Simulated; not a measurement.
**Four-centre ligand exchange**

Start structure (CH9ClSi2, singlet), relaxed at PBE0-D4/def2-TZVP:

```
atom    x (Å)    y (Å)    z (Å)
 Si1  -1.1874   0.7046   0.6995
  C2  -0.1059   2.1399   0.2327
  H3  -1.6391  -0.0544  -0.4921
  H4  -0.5061  -0.2144   1.6434
 Cl5  -2.8800   1.4036   1.6501
  H6   1.2847  -0.7827  -0.7049
 Si7   1.1915  -2.2611  -0.8279
  H8   0.7954   1.7839  -0.2734
  H9  -0.6354   2.8174  -0.4402
 H10   0.1945   2.7001   1.1205
 H11  -0.0621  -2.7286  -0.1867
 H12   1.1885  -2.6293  -2.2658
 H13   2.3614  -2.8789  -0.1552
```

The step: CH₅ClSi ([CH3][SiH2][Cl]) + SiH₄ → Si₂H₅Cl ([SiH3][SiH2][Cl]) + CH₄; bonds formed: Si1–Si7, C2–H6; bonds broken: Si1–C2, H6–Si7. Program: an electronic-structure code. Basis: def2-TZVPP and def2-QZVPP. Cores are frozen in the correlated methods. Extrapolation: Hartree–Fock as exp(−7.88 √X), correlation as X^−2.97. Energies below are by CCSD(T) at an estimated basis limit (MP2 extrapolated from triple and quadruple zeta, plus CCSD(T) − MP2 in triple zeta).

What are the electronic barrier and the energy of the step, from the start structure to the end structure? (To be estimated.)

By the calculation: Barrier 316.5 kJ/mol; step energy 3.8 kJ/mol (uphill); reverse barrier, their difference, 312.7 kJ/mol. Barrier and step energy count from the start structure, the reverse barrier from the end structure.

The saddle point: One imaginary mode of 925i cm⁻¹.
```csv
pair,start (Å),saddle (Å),end (Å)
Si1–Si7,4.10,2.57,2.34
C2–H6,3.37,1.30,1.09
Si1–C2,1.86,2.17,4.81
H6–Si7,1.49,2.08,3.74
```

Zero-point energy (harmonic, PBE0-D4): ZPE is 228.6 kJ/mol at the start and 225.6 kJ/mol at the saddle, so the barrier goes from 316.5 to 313.5 kJ/mol.

T1 diagnostic: at most 0.012. The start structure is not quite a true minimum (one mode of 38i cm⁻¹).

Labels in which every atom is bracketed show which atoms are joined, not bond orders.

For scale, one of the runs: CCSD(T)/def2-TZVPP, 283 basis functions, launched by `dft run in.yaml --threads 8 --pin off --events-out ev --progress --plain --max-ram 19148MiB`. Hardware: 8 CPU threads of an Intel Xeon Platinum 8488C, shared host. Wall time 57 s; peak host memory 7.5 GiB.
